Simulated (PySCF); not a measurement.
**How the electrostatic solvation energy scales with the dielectric constant**

System: C$_{3}$H$_{8}$BN, singlet, at a GFN2-xTB geometry. Level: PBE/6-31G run with PySCF. Sums are taken with unrounded values, so a last digit can differ.

IEF-PCM at a fixed geometry gives E(solvent) - E(gas) = -8.90 kcal/mol in dimethylsulfoxide (ε = 46.826). Other solvents: dichloromethane (ε = 8.93), chloroform (ε = 4.7113), n-hexane (ε = 1.8819).

### Question
Estimate the other solvents by scaling with f(ε) = (ε - 1)/(2ε + 1) (Onsager, for a dipole).

### Answer
f = 0.4842 for dimethylsulfoxide; each estimate is -8.90 × f(ε)/0.4842.
| solvent | f(ε) | estimate (kcal/mol) | IEF-PCM run (kcal/mol) |
|---|---|---|---|
| dichloromethane | 0.4205 | -7.73 | -7.69 |
| chloroform | 0.3561 | -6.54 | -6.49 |
| n-hexane | 0.1851 | -3.40 | -3.34 |
The scaling leaves out higher multipoles, the cavity's shape and the solute's polarisation. Cavity and dispersion terms are in neither column.
